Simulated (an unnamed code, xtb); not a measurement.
Stretching the Cd1–H2 bond in CdH4Si (SMILES [SiH3][CdH]) (multiplicity 1 held, fragments rigid). Energies count from the point at 1.699 Å.
Geometry at that point (charge 0, multiplicity 1):
```xyz
6

Cd    -0.566    -0.311    -0.080
H     -2.045    -1.121    -0.288
Si     1.635     0.896     0.230
H      2.249     0.594     1.550
H      1.471     2.372     0.154
H      2.626     0.513    -0.810
```

Restricted levels (R-, RO-) in cc, def2 and unpolarised 6-31G sets keep to the state of the molecule at rest. Unrestricted levels (U-) break spin symmetry where that is lower. Active spaces are followed from a long bond inwards. Curves can end on different states.

Cores are frozen in the correlated methods.

Codes used: unnamed code (Gaussian basis) for Hartree–Fock, density functionals and correlated methods; xtb for the GFN methods.  In def2 rows elements past Kr take small-core potentials, without spin–orbit coupling. The GFN methods have no spin term and hold the electronic entropy of 300 K.

```tsv
level	energy at R = 5.438 Å (kcal/mol)
GFN2-xTB	79.60
R-MP2/def2-SVP	102.50
R-SCS-MP2/def2-SVP	95.17
U-SCS-MP2/def2-SVP	67.44
R-CCSD(T)/def2-SVP	52.96
U-CCSD(T)/def2-SVP	67.94
CASSCF(2,2)/def2-SVP	[?]
FIC-MRCISD on CASSCF(2,2)/def2-SVP	68.35
FIC-MRCISD+Q on CASSCF(2,2)/def2-SVP	68.86
```

At this length restricted CCSD(T) has broken down: its 52.96 kcal/mol, well below the U-CCSD(T) and MRCI values, is a failure of the method on a closed-shell reference and not the bond's true energy, as are the far too high R-MP2 and R-SCS-MP2 values.

Problem. What belongs in the gaps?

Solution. 
- CASSCF(2,2)/def2-SVP, energy at R = 5.438 Å (kcal/mol): 62.68

Doubts at one or more of the structures used: a restricted determinant that unrestricted orbitals would lower (R-MP2/def2-SVP, R-SCS-MP2/def2-SVP, R-CCSD(T)/def2-SVP); a spin-contaminated determinant (U-SCS-MP2/def2-SVP, U-CCSD(T)/def2-SVP); other coupled-cluster roots lie near (R-CCSD(T)/def2-SVP); T1 above 0.05 (R-CCSD(T)/def2-SVP).

The unnamed code is a quantum-chemistry and plane-wave program.
